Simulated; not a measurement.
Reactions of H$_{6}$O$_{4}$Si$_{2}$ (`O[SiH2]O[SiH](O)O`).

Computed with an electronic-structure code on PBE0-D4/def2-TZVP structures; ΔE is electronic, products minus reactants. CCSD(T)/CBS is the MP2 limit (def2-TZVPP, def2-QZVPP) plus CCSD(T) − MP2 in def2-TZVPP, frozen cores. This one scheme is used for every species. Functionals use def2-TZVPP. B3LYP here is the variant with VWN-RPA as its local correlation; programs differ in this. Open shells (•) are unrestricted, without spin–orbit coupling. For Ga, Ge, Se outer-core shells are correlated without core-valence functions, which leaves a few kJ/mol of doubt a bond. Scalar relativity is left out up to krypton. Each species was taken in one conformer, which may not be the lowest.

```
                                                                       reaction  CCSD(T)/CBS(def2) (kcal/mol)
                      `O[SiH2]O[SiH](O)O` + `C=C` → `C=C[SiH](O)O[SiH2]O` + H₂O                          26.5
                               `O[SiH2]O[SiH](O)O` → `[O][SiH2]O`• + `O[SiH]O`•                         148.2
                          `O[SiH2]O[SiH](O)O` + CH₄ → `C[SiH](O)O[SiH2]O` + H₂O                          27.9
                  `O[SiH2]O[SiH](O)O` + `N=C=O` → `O=C=N[SiH2]O` + `O[SiH](O)O`                           6.5
                             `O[SiH2]O[SiH](O)O` → `[O][SiH](O)O`• + `O[SiH2]`•                         146.0
    `O[SiH2]O[SiH](O)O` + `[CH3][Zn][F]` → `O[SiH](O)O[SiH](O)F` + `[CH3][ZnH]`                         -16.7
                      `O[SiH2]O[SiH](O)O` + `CCF` → `C[SiH](O)O` + `O[SiH2]OCF`                             ?
                              `O[SiH2]O[SiH](O)O` → `[OH]`• + `O[SiH]O[SiH2]O`•                             ?
`O[SiH2]O[SiH](O)O` + `C=C[Se][GeH3]` → `C=C[Se][SiH2]O` + `O[SiH](O)[O][GeH3]`                          19.4
`O[SiH2]O[SiH](O)O` + `C#[C][GaH][Cl]` → `O[SiH](O)O[SiH](O)Cl` + `C#[C][GaH2]`                             ?
```

Question: Fill in the missing values. (Estimate.)

Answer: The calculation gave: `O[SiH2]O[SiH](O)O` + `CCF` → `C[SiH](O)O` + `O[SiH2]OCF`: +38.2 kcal/mol; `O[SiH2]O[SiH](O)O` → `[OH]`• + `O[SiH]O[SiH2]O`•: +141.6 kcal/mol; `O[SiH2]O[SiH](O)O` + `C#[C][GaH][Cl]` → `O[SiH](O)O[SiH](O)Cl` + `C#[C][GaH2]`: +3.1 kcal/mol.

Largest T1 diagnostic: 0.019, for `[O][SiH2]O`•.

Wall-clock times of runs on species here (2 to 15 atoms): PBE0-D4/def2-TZVPP single point (27 runs), 0.2 to 16 s each on 2 to 4 threads, plus one NVIDIA H100 GPU for 5 of the runs; MP2/def2-QZVPP single point (19 runs), 4.2 to 70 s each on 2 to 4 threads, plus one NVIDIA H100 GPU for 7 of the runs; CCSD(T)/def2-TZVPP single point (25 runs), 0.3 s to 5.5 min each on 2 to 4 threads, plus one NVIDIA H100 GPU for 7 of the runs; PBE0-D4/def2-TZVP relaxation (27 runs), 0.8 s to 4.3 min each on 2 to 4 threads, plus one NVIDIA H100 GPU for 7 of the runs. They ran on various AMD EPYC, Arm Neoverse and Intel Xeon processors (where recorded). Some hosts and some GPUs were shared, and the program was a development build.
